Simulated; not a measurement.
Results of a calculation; reference values are marked as such.
Species: the francium ion Fr2+. Configuration: [Hg] 6p5 (the NIST ground configuration).

Level of theory: Dirac Kohn-Sham, LDA (Slater exchange, Perdew-Wang correlation), spin-unpolarised, spherical densities, point nucleus; open shells fill j = l - 1/2 first (a radial shooting solver on a logarithmic mesh with Libxc functionals).

Energy parts (hartree):
| part | energy |
|---|---|
| total | -24315.2284 |
| kinetic | 29005.5789 |
| electron-nucleus | -62071.5524 |
| Hartree | 9170.5697 |
| exchange-correlation | -419.8246 |

Orbitals (lengths in bohr, moments of r in powers of bohr):
orbital  occ.  eigenvalue (hartree)      <r^2>       <r^4>      <r>
1s1/2       2             -3717.226  0.0003055   2.624e-07  0.01480
2s1/2       2             -679.8545   0.004544  0.00003662  0.06148
2p1/2       2             -654.4203   0.003166  0.00002128  0.05012
2p3/2       4             -547.5823   0.004339  0.00003697  0.05968
3s1/2       2             -168.0916    0.02941    0.001311   0.1599
3p1/2       2             -156.5547    0.02656    0.001124   0.1507
3p3/2       4             -132.3156    0.03279    0.001683   0.1680
3d3/2       4             -113.6562    0.02479    0.001083   0.1453
3d5/2       6             -108.6035    0.02646    0.001219   0.1505
4s1/2       2             -41.07119     0.1386     0.02761   0.3501
4p1/2       2             -35.97349     0.1393     0.02858   0.3496
4p3/2       4             -29.83173     0.1687     0.04172   0.3853
4d3/2       4             -21.60148     0.1712     0.04567   0.3852
4d5/2       6             -20.45909     0.1809     0.05089   0.3962
4f5/2       6              -9.68745     0.1839     0.06266   0.3945
4f7/2       8              -9.40726     0.1892     0.06620   0.4002
5s1/2       2              -8.70512     0.6292      0.5610   0.7498
5p1/2       2              -6.82897     0.6990      0.7072   0.7884
5p3/2       4              -5.50244     0.8544       1.060   0.8717
5d3/2       4              -2.80053      1.177       2.165    1.015
5d5/2       6              -2.61654      1.255       2.467    1.048
6s1/2       2              -1.60888      3.372       16.48    1.736
6p1/2       2              -1.12509      4.414       29.05    1.981
6p3/2       3              -0.93750      5.549       45.80    2.223
7s1/2       0              -0.44612      17.88       451.5    4.009
5f5/2       0              -0.25980      9.980       228.7    2.788
5f7/2       0              -0.25366      10.61       255.9    2.879

The highest occupied level is 6p3/2 at -25.511 eV. For comparison, the ionisation energy in NIST's Atomic Spectra Database is 34 eV (semi-empirical). In exact Kohn-Sham theory the highest level is minus the ionisation energy, but local and semilocal functionals leave it too shallow, through self-interaction and a potential that decays too fast; potentials with the right tail come closer. The density falls to 0.001 e/bohr^3 at r = 3.96 bohr. Summed over all electrons, <r^2> = 56.68 bohr^2, which gives a Langevin (diamagnetic) susceptibility term of -44.9 x 10^-6 cm^3/mol.

Beside tabulated values, note that spin-unpolarised runs miss the spin-polarisation part of the exchange energy of open shells.

Timing: the calculation behind this took 0.16 s on one thread (processor not recorded).
